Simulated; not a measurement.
Species: CH₇ClOSi₂, charge 0, multiplicity 1. SMILES: [SiH](O[SiH3])(C)Cl
Geometry from a B3LYP-D3(BJ)/def2-TZVP optimisation:
```xyz
12

Si     0.5899     0.0014    -0.7186
C      2.1473    -0.9930    -0.6185
Cl     0.8006     1.7248     0.4194
O     -0.6605    -0.8608    -0.1335
Si    -2.1093    -0.7867     0.6420
H      0.2816     0.4469    -2.0904
H      2.0455    -1.9118    -1.2002
H      2.9923    -0.4259    -1.0127
H      2.3654    -1.2619     0.4163
H     -2.9968     0.1920    -0.0260
H     -1.9090    -0.3891     2.0523
H     -2.7155    -2.1331     0.5817
```
Charge 0, spin multiplicity 1.

Atomisation energy built up term by term with the program (kcal/mol; UHF references for open shells; valence terms freeze the core; atomic spin-orbit terms are left out). Basis-set limits of correlation are two-point, X^-3; Hartree-Fock from the larger set.

```tsv
term	basis	kcal/mol
Hartree-Fock	aug-cc-pV(Q+d)Z	783.72
CCSD correlation	CBS(aug-cc-pV(T+d)Z,aug-cc-pV(Q+d)Z)	232.19
(T)	CBS(aug-cc-pV(T+d)Z,aug-cc-pV(Q+d)Z)	12.83
core correlation	cc-pwCVTZ	1.45
scalar relativity (X2C)	cc-pVTZ-DK against cc-pVTZ	-2.23
sum: De		1028.0
```

(T) makes 1.2 % of the CCSD(T) atomisation energy; under 5 % is typical of single-reference molecules.
